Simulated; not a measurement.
Values are calculated unless marked as measured or tabulated.
Ne IX, 2 electrons, occupied as [He]. Level of theory: scalar-relativistic Kohn-Sham, PBE, spin-polarised, spherical densities, finite nucleus; Fermi nuclear charge, rms radius 3.0055 fm (a radial shooting solver on a logarithmic mesh with Libxc functionals).

Radial electron density D(r) = 4 pi r^2 rho(r):

r (bohr),D(r) (e/bohr)
0.005434,0.2022
0.005839,0.2315
0.006326,0.2689
0.006798,0.3075
0.007364,0.3567
0.007914,0.4072
0.008573,0.4714
0.009213,0.5373
0.009981,0.6206
0.01073,0.7059
0.01162,0.8133
0.01249,0.9228
0.01353,1.060
0.01465,1.216
0.01575,1.373
0.01706,1.569
0.01833,1.766
0.01986,2.009
0.02134,2.252
0.02312,2.549
0.02484,2.843
0.02691,3.200
0.02892,3.549
0.03133,3.968
0.03367,4.373
0.03648,4.851
0.03951,5.357
0.04246,5.832
0.046,6.377
0.04943,6.878
0.05355,7.436
0.05755,7.931
0.06234,8.463
0.067,8.913
0.07258,9.367
0.07799,9.721
0.08449,10.04
0.09153,10.26
0.09836,10.36
0.1066,10.36
0.1145,10.24
0.124,9.977
0.1333,9.624
0.1444,9.105
0.1552,8.536
0.1681,7.805
0.1807,7.078
0.1957,6.221
0.2103,5.430
0.2278,4.559
0.2468,3.727
0.2652,3.032
0.2873,2.340
0.3088,1.801
0.3345,1.301
0.3595,0.9384
0.3894,0.6271
0.4185,0.4196
0.4533,0.2562
0.4872,0.1570
0.5278,0.08626
0.5672,0.04772
0.6144,0.02319

D(r) has 1 maximum, at r = 0.102 bohr.

Cost: the run behind this took 0.04 s of wall time on one thread (processor not recorded).
